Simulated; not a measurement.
`N#CC[SeH]` and `N#CCC#N` differ in one atom or group.

PBE0-D4/def2-TZVP geometries, multiplicity 1. Each molecule was computed in one conformer, which needn't be the lowest.

Scalar relativity is left out up to krypton.

| property | `N#CC[SeH]` |
| --- | --- |
| HOMO–LUMO gap (ωB97M-V/def2-TZVPP) / eV | 10.55 |
| LUMO energy (ωB97M-V/def2-TZVPP) / eV | 1.04 |
| HOMO energy (PBE/def2-TZVPP) / eV | -6.08 |
| size of the dipole moment (PBE/def2-TZVPP) / D | 4.01 |
| HOMO energy (PBE0/def2-TZVPP) / eV | -7.29 |
| LUMO energy (PBE0/def2-TZVPP) / eV | -0.92 |

Q: What does the change do to each property? (An estimate is asked.)

A: The calculation gave: 
| property | `N#CCC#N` | shift |
| --- | --- | --- |
| HOMO–LUMO gap (ωB97M-V/def2-TZVPP) / eV | 13.86 | 3.31 |
| LUMO energy (ωB97M-V/def2-TZVPP) / eV | 1.47 | 0.43 |
| HOMO energy (PBE/def2-TZVPP) / eV | -8.73 | -2.65 |
| size of the dipole moment (PBE/def2-TZVPP) / D | 3.77 | -0.24 |
| HOMO energy (PBE0/def2-TZVPP) / eV | -10.09 | -2.80 |
| LUMO energy (PBE0/def2-TZVPP) / eV | -0.47 | 0.45 |

With PBE0 the HOMO falls by 2.80 eV and the LUMO rises by 0.45 eV, so the gap widens by about 3.25 eV. PBE moves the HOMO by -2.65 eV and ωB97M-V by -2.88 eV. Dipoles are sizes alone; their direction can turn.

Spin–orbit coupling is left out; it splits and shifts lone-pair levels of the heavy atoms by tenths of an eV.

Positive LUMOs are unbound, so they and the gaps depend on the basis.

Wall times of runs on species here (7 atoms): PBE0-D4/def2-TZVPP single point (2 runs), 1.3 to 2.9 s each; B97M-V/def2-TZVPP single point (2 runs), 4 to 11 s each; PBE0-D4/def2-TZVP relaxation (2 runs), 11 to 20 s each; PBE0-D4/def2-TZVP vibrational analysis (2 runs), 45 to 93 s each. They ran on 2 to 4 threads of Arm Neoverse V1 or Arm Neoverse V2. The hosts were shared, so the times are rough. The program was a development build.
